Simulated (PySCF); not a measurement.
# NMR data sheet: C2H14N2O2Si3

| Item | Value |
| --- | --- |
| Formula | C2H14N2O2Si3 |
| SMILES | CC[Si](N)(N)O[SiH2]O[SiH3] |
| Point group of the computed structure | C1 |
| Degrees of unsaturation | 0 |
| Carbon signals | 2 |
| Proton signals | 5 |

Structure with atom numbers: `[CH3:1][CH2:2][Si:3]([NH2:4])([NH2:5])[O:6][SiH2:7][O:8][SiH3:9]`. Each H is labelled by its parent atom.

- shieldings: GIAO PBE0/pcSseg-1
- geometry from GFN2-xTB
- run in PySCF
- non-relativistic, averaged over atoms made equivalent by symmetry, fast rotation or ring inversion, in vacuum, one conformer

References, each an isolated molecule treated in the same way: ¹H (σ = 31.72 ppm) and ¹³C (σ = 186.93 ppm) and ²⁹Si (σ = 349.16 ppm) against TMS; ¹⁵N (σ = 267.73 ppm) against NH3; H2O for ¹⁷O (σ = 336.08 ppm).

| carbon | δC, type | δH (multiplicity) | HMBC from (2–3 bonds) | span of the C tensor (ppm) |
| --- | --- | --- | --- | --- |
| C1 | 10.2, CH3 | 1.10 (t) | H(C2) | 17 |
| C2 | 13.2, CH2 | 0.52 (q) | H(C1) | 11 |

Other nuclei:
```tsv
atoms	nucleus	environment	δ (ppm)	σ (ppm)
H(Si9)	¹H	hydrogen on a silicon bonded to O	5.32	26.40
H(Si7)	¹H	hydrogen on a silicon bonded to 2 O	4.97	26.75
H(N4)/H(N5)	¹H	hydrogen on a nitrogen bonded to Si	0.74	30.98
Si3	²⁹Si	silicon bonded to C, 2 N, O	-28.8	378.0
Si9	²⁹Si	silicon bonded to O, 3 H	-46.3	395.4
Si7	²⁹Si	silicon bonded to 2 O, 2 H	-47.4	396.6
N4/N5	¹⁵N	nitrogen bonded to Si, 2 H	30.6	237.2
O6	¹⁷O	oxygen bonded to 2 Si	102.6	233.5
O8	¹⁷O	oxygen bonded to 2 Si	40.8	295.2
```

- Carbon types of the structure: 1 × CH2, 1 × CH3, leaving 9 H on heteroatoms.
- δC 10.2: methyl carbon; a saturated carbon with 1 carbon neighbour and no heteroatom attached.
- δH 5.32: hydrogen on a silicon bonded to O.
- δH 4.97: hydrogen on a silicon bonded to 2 O.
- δH 0.74: hydrogen on a nitrogen bonded to Si; labile proton, position sensitive to the medium.
- δH 0.52: hydrogen on an sp3 CH2 bonded to Si; an electropositive neighbour shields it, as in TMS itself.

The OH or NH signal is concentration- and solvent-dependent in practice; the value given is the gas-phase one. Shifts are as computed. Against solution values, carbons near 30 ppm lie about +3 ppm off and those near 130 ppm about +5 ppm. Of 1309 compounds with measured shifts, 239 miss one by over three times the rms of a fit or turn the order of signals round; such compounds aren't used in these exercises. Experimental scales use liquid or dissolved standards, which lie at an offset from isolated NH3 (liquid NH3: subtract about 20 ppm) and H2O (liquid H2O: subtract about 36 ppm). Multiplicities follow the n + 1 count of equivalent neighbours, as no J values were calculated; m marks all less simple cases, F and P coupling included.

Time and hardware: the PBE0/pcSseg-1 NMR shielding run behind this (23 atoms in its input) needed 2.3 min of wall time on one thread of Arm Neoverse N1, with a peak memory of 1.1 GiB. The host was shared with other jobs, which can slow a run.
